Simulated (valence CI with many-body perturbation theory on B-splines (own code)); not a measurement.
No60+: key properties

Method: configuration interaction combined with many-body perturbation theory (CI+MBPT): six valence electrons over a frozen Dirac-Fock core [Kr], radial functions for each j: 7 s, 7 p, 8 d, 6 f, 4 g, 1 h, with the one-electron correlation potential Σ1, the two-electron term Σ2, the three-electron term Σ3, Breit, model QED; selected CI, second order for the rest, scaled by the run's own slope (own B-spline code, finite nucleus).

The last digits are not significant, and no measured levels were compared; by estimate large intervals hold to a few tenths of a per cent, small ones and those within an open d or f shell to about a per cent. Among the levels kept, up to 680 cm⁻¹ of a level comes from second order outside the variational space, and about a tenth of that is noise between levels of different J, which matters for small intervals. The list stops below the first excitations out of the core. Only levels of the ground parity were solved; by the run's estimate the other parity begins above the list, which can be wrong where configurations are misplaced.

Levels are named by their leading jj configuration (3d3/2^4 stands for four electrons in 3d with j = 3/2), which in mixed levels can hold well under half, so a name can repeat and another be missing.

Rates and lifetimes use the calculated energies. Strong lines usually hold to 10 to 20 %, long lifetimes can be off by a factor of two.

Problem. What is the ground level?

Solution. (4d3/2^4 4d5/2^2) J=4, composition 42 % 4d6 3F + 24 % 4d6 5D + 16 % 4d6 1G, g = 1.211.

Problem. What is the ionisation energy?

Solution. 3964.4 eV; NIST lists 3962 ± 10 eV (theoretical).

Problem. Name the longest-lived excited levels whose lifetime is computed, and their main decay.

Solution. (4d3/2^4 4d5/2^2) J=2 at 4.76 eV lives 82.1 s, mostly by E2 to (4d3/2^4 4d5/2^2) J=4; (4d3/2^4 4d5/2^2) J=0 at 17.00 eV lives 187 ms, mostly by E2 to (4d3/2^4 4d5/2^2) J=2; (4d3/2^3 4d5/2^3) J=6 at 97.82 eV lives 676 μs, mostly by E2 to (4d3/2^4 4d5/2^2) J=4.

Problem. How well does LS coupling describe the low levels?

Solution. Among the lowest 20 levels the leading LS term, summed over configurations, holds 51 % on average. For single configurations the figures are 51 % in LS and 99 % in jj coupling. Terms mix most in the J = 2 level at 112.13 eV, where the leading one holds 30 %.

The calculation behind this took 21 min (wall time) on one thread of Intel Xeon at 2.3 GHz. The host was shared with other jobs.
